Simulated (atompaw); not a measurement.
# Logarithmic derivatives: H (Z = 1), PAW (atompaw)

```json
{"Element": "H", "Generator": "atompaw 4.2.0.5", "Type": "PAW", "Functional": "PBE", "Relativity": "scalar-relativistic", "Frozen core": "none", "Valence charge": "1", "Reference configuration": "1s1", "Partial waves": "1s (bound): rc 1.40 bohr; 1s channel at 2.6 Ry: rc 1.45 bohr; 2p channel at 0.1 Ry: rc 1.45 bohr; 2p channel at 2 Ry: rc 1.45 bohr", "Local potential": "bessel scheme, radius 1.25 bohr", "Core correction": "none", "Augmentation charge": "besselshape compensation charge, radius 1.40 bohr; PAW radius 1.45 bohr; waves and projectors: custom rrkj gramschmidtortho"}
```

The phase is arctan(r·u′/u) with u = r·R(r), unwrapped; energies in Ry, scanned from -2 to 5 Ry. A pole is an energy at which the radial function vanishes at the test radius. The pseudo phase is shifted by a multiple of π to meet the all-electron one at the reference energy, and phase errors are pseudo minus all-electron; the curves can meet again beyond the range given. Levels narrower than the energy grid can be missing from the lists of poles.

| channel | radius (bohr) | reference energy (Ry) | poles, all-electron | poles, pseudo | unbroken range about the reference energy with phases within 0.05 rad | phase error 1 Ry above the reference energy (rad) |
| --- | --- | --- | --- | --- | --- | --- |
| s | 1.45 | -0.48 | 1.64 | 1.64 | the whole range | -0.000 |
| p | 1.45 | 0.10 | none | none | the whole range | -0.000 |

Phases in the s channel:

```
E (Ry)  all-electron  pseudo
 -2.00         0.909   0.909
 -1.52         0.728   0.728
 -1.04         0.384   0.384
 -0.56        -0.234  -0.234
 -0.08        -0.859  -0.859
  0.40        -1.214  -1.214
  0.88        -1.403  -1.403
  1.36        -1.520  -1.520
  1.84        -1.602  -1.602
  2.32        -1.666  -1.666
  2.80        -1.723  -1.723
  3.28        -1.776  -1.776
  3.76        -1.832  -1.832
  4.24        -1.895  -1.895
  4.72        -1.970  -1.970
```

The atompaw run behind this needed 0.28 s of wall time on one thread (processor not recorded).
